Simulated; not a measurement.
Input (HSE06/def2-TZVPD):

Input:
```yaml
crystal:
  periodic: [false, false, false]
  atoms:
    - {symbol: C, position_ang: [0.12026251, -1.86660365, -0.24068930]}
    - {symbol: C, position_ang: [-0.24383394, -0.44652703, -0.03073980]}
    - {symbol: O, position_ang: [0.86067522, 0.30643938, 0.49835078]}
    - {symbol: C, position_ang: [1.01532803, 0.20386912, 1.89865822]}
    - {symbol: O, position_ang: [-0.58768795, 0.10541032, -1.25763867]}
    - {symbol: C, position_ang: [-1.09991473, 1.42722792, -1.17890027]}
    - {symbol: H, position_ang: [0.08394055, -2.56965841, 0.57797369]}
    - {symbol: H, position_ang: [0.57510914, -2.15559629, -1.17670378]}
    - {symbol: H, position_ang: [-1.07790458, -0.34562818, 0.68686364]}
    - {symbol: H, position_ang: [1.30728189, -0.80540919, 2.20920667]}
    - {symbol: H, position_ang: [0.09188384, 0.47899737, 2.42451049]}
    - {symbol: H, position_ang: [1.80468802, 0.89788059, 2.18243684]}
    - {symbol: H, position_ang: [-1.96986888, 1.46822299, -0.51201636]}
    - {symbol: H, position_ang: [-1.40818667, 1.70196452, -2.18553020]}
    - {symbol: H, position_ang: [-0.34189259, 2.12663083, -0.82241116]}
basis:
  gaussian:
    orbitals: def2-TZVPD
hamiltonian:
  xc: {name: HSE06}
magnetization: {spin_polarized: true, initial_magnetization: 1}
output: {forces: true}
```

Output:

```
Functional definition: HSE06
integrals: 0.36 GiB planned
1523 factors; their error is unknown
integrals: 0.40 GiB planned
224 factors; integrals over basis functions are off by at most 3.2e-7 eV
0.46 GiB of the device are held for the grids
2.20 GiB of device memory are held for the factors and their scratch space
mean field: 2.67 GiB planned
mean field evaluation 1: about -8370.9027 eV, gradient 4.5e1 eV
mean field evaluation 2: about -8366.5415 eV, gradient 5.5e1 eV
mean field evaluation 4: about -8379.6501 eV, gradient 2.9e0 eV
mean field evaluation 8: about -8379.6820 eV, gradient 1.4e-1 eV
mean field evaluation 16: about -8379.6575 eV, gradient 6.7e-4 eV
mean field -8379.65749662 eV, -307.9467330650 hartree, gradient 4.3e-5 eV, S^2 0.754983; 0 other end points of the search recorded, 0 dependent functions left out
the calculation of the forces begins
reference -8379.65755324 eV, -307.9467351456 hartree; 25, 24 occupied and 284, 285 virtual orbitals, 1523 factors
Total energy: -8379.65755324 eV, -307.9467351456 hartree
Atom 0 at     0.120263    -1.866604    -0.240689 Å, force    -0.041437     0.142121     0.005478 eV/Å
Atom 1 at    -0.243834    -0.446527    -0.030740 Å, force     0.230867     0.248186    -0.093762 eV/Å
Atom 2 at     0.860675     0.306439     0.498351 Å, force    -0.192086    -0.144273     0.124824 eV/Å
Atom 3 at     1.015328     0.203869     1.898658 Å, force    -0.096863    -0.026442    -0.346740 eV/Å
Atom 4 at    -0.587688     0.105410    -1.257639 Å, force    -0.013872     0.120614     0.223300 eV/Å
Atom 5 at    -1.099915     1.427228    -1.178900 Å, force     0.120993    -0.334108     0.045654 eV/Å
Atom 6 at     0.083941    -2.569658     0.577974 Å, force    -0.008533    -0.037716     0.046590 eV/Å
Atom 7 at     0.575109    -2.155596    -1.176704 Å, force     0.022398    -0.016254    -0.057392 eV/Å
Atom 8 at    -1.077905    -0.345628     0.686864 Å, force    -0.038637     0.009191     0.033379 eV/Å
Atom 9 at     1.307282    -0.805409     2.209207 Å, force     0.016217    -0.034786     0.007653 eV/Å
Atom 10 at     0.091884     0.478997     2.424510 Å, force    -0.026922     0.014271     0.017382 eV/Å
Atom 11 at     1.804688     0.897881     2.182437 Å, force     0.029970     0.027770     0.008107 eV/Å
Atom 12 at    -1.969869     1.468223    -0.512016 Å, force    -0.028687    -0.002538     0.013806 eV/Å
Atom 13 at    -1.408187     1.701965    -2.185530 Å, force    -0.009394     0.005476    -0.038194 eV/Å
Atom 14 at    -0.341893     2.126631    -0.822411 Å, force     0.035986     0.028488     0.009916 eV/Å
Dipole moment:    -0.147891     0.032415     0.358980 e Å
```

It need not be the lowest isomer of its formula.
